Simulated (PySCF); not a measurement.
Spectrum to structure. Method: TDDFT CAM-B3LYP/def2-SVPD, vertical, gas phase, core orbitals frozen in the response in PySCF. Geometries: PBE0-D3(BJ)/def2-SVP, one conformer each.

```
state  E (eV)  λ (nm)       f
   S1    7.69   161.2  0.0001
   S2    7.85   157.9  0.0017
   S3    8.32   149.0   0.027
   S4    8.90   139.3   0.056
   S5    9.30   133.3   0.051
   S6    9.64   128.7  0.0085
   S7    9.86   125.8   0.021
   S8   10.00   124.0   0.014
   S9   10.19   121.7  0.0003
  S10   10.22   121.4   0.021
```

Triplets computed (Tamm–Dancoff): 7.43, 7.63, 8.01, 8.59 eV.

Orbital energies (eV): HOMO-3 -12.20, HOMO-2 -11.68, HOMO-1 -11.17, HOMO -10.87, LUMO 0.09, LUMO+1 1.48, LUMO+2 2.07.

Question: Which candidate is it?
A. `C#CCC=O`
B. `C/C=C/OC`
C. `OB(O)O`

Answer: C. Its S1, at 7.69 eV, is the highest among the candidates; the nearest of the others has S1 at 6.26 eV. S1 is HOMO-1→LUMO (85%). Löwdin shares by element: HOMO oxygen 87%, boron 8%; LUMO boron 46%, oxygen 26% or more, hydrogen 11% or more (atoms not listed hold the other 17%). At the same level the other candidates give, for their lowest levels:
- `C/C=C/OC`: 6.26 eV (f 0.020); 6.58 eV (f 0.000); 6.88 eV (f 0.009); 6.93 eV (f 0.335); 7.64 eV (f 0.004); T1 4.29 eV; HOMO -7.68, LUMO 1.44 eV
- `C#CCC=O`: 4.32 eV (f 0.000); 6.34 eV (f 0.001); 6.64 eV (f 0.009); 6.71 eV (f 0.002); 7.03 eV (f 0.002); T1 3.72 eV; HOMO -9.14, LUMO 0.05 eV

Time and hardware: 3 timed runs behind this (TDDFT CAM-B3LYP/def2-SVPD; inputs of 7 to 13 atoms) needed 6.7 to 62 s of wall time each, on one thread (processor not recorded).
